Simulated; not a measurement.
C9H11, charge +1, singlet, at a GFN2-xTB geometry (a state made from the parent by changing its charge); B3LYP/STO-3G.

Here is a job for the program.
Input:
```yaml
crystal:
  periodic: [false, false, false]
  atoms:
    - {symbol: C, position_ang: [2.73207347, -1.13644600, 0.06690017]}
    - {symbol: C, position_ang: [1.35931833, -0.58137755, 0.03348589]}
    - {symbol: C, position_ang: [0.17341678, -1.17588690, 0.02039803]}
    - {symbol: C, position_ang: [-1.13475097, -0.94398573, -0.01134151]}
    - {symbol: C, position_ang: [-2.28867901, -1.87284303, -0.02201106]}
    - {symbol: C, position_ang: [-1.27590113, 0.46853450, -0.03358244]}
    - {symbol: C, position_ang: [-0.19270348, 1.33633332, -0.02435437]}
    - {symbol: C, position_ang: [-0.41732952, 2.81544485, -0.03940094]}
    - {symbol: C, position_ang: [1.09051377, 0.81622313, 0.00910543]}
    - {symbol: H, position_ang: [2.89885474, -1.76272288, -0.80911214]}
    - {symbol: H, position_ang: [2.85846467, -1.75818708, 0.95271055]}
    - {symbol: H, position_ang: [3.47352687, -0.34365375, 0.08147219]}
    - {symbol: H, position_ang: [-3.22724893, -1.32807960, -0.05045356]}
    - {symbol: H, position_ang: [-2.23002680, -2.52601092, -0.89215705]}
    - {symbol: H, position_ang: [-2.26782739, -2.49911551, 0.86939195]}
    - {symbol: H, position_ang: [-2.29256184, 0.83459859, -0.05752750]}
    - {symbol: H, position_ang: [-0.83623378, 3.13379833, 0.91413886]}
    - {symbol: H, position_ang: [-1.12590330, 3.08571408, -0.81860138]}
    - {symbol: H, position_ang: [0.51003340, 3.35414579, -0.20430198]}
    - {symbol: H, position_ang: [1.96317292, 1.45353325, 0.01924504]}
basis:
  gaussian:
    orbitals: STO-3G
hamiltonian:
  xc: b3lyp
total_charge: 1
accuracy: high
```

What the program printed (banner, timings and long lists left out):

```
Functional definition: B3LYP
1294 factors; integrals over basis functions are off by at most 4.2e-9 eV
mean field evaluation 1: about -9387.6072 eV, gradient 1.8e1 eV
mean field evaluation 2: about -9384.3065 eV, gradient 3.6e1 eV
mean field evaluation 4: about -9388.6850 eV, gradient 1.2e0 eV
mean field evaluation 8: about -9388.5356 eV, gradient 6.2e-2 eV
mean field evaluation 16: about -9388.5356 eV, gradient 1.9e-5 eV
mean field -9388.53560728 eV, -345.0223197897 hartree, gradient 7.8e-8 eV, S^2 0.000000; 0 other end points of the search recorded, 0 dependent functions left out
reference -9388.53565788 eV, -345.0223216490 hartree; 32, 32 occupied and 24, 24 virtual orbitals, 1294 factors
Total energy: -9388.53565788 eV, -345.0223216490 hartree
```
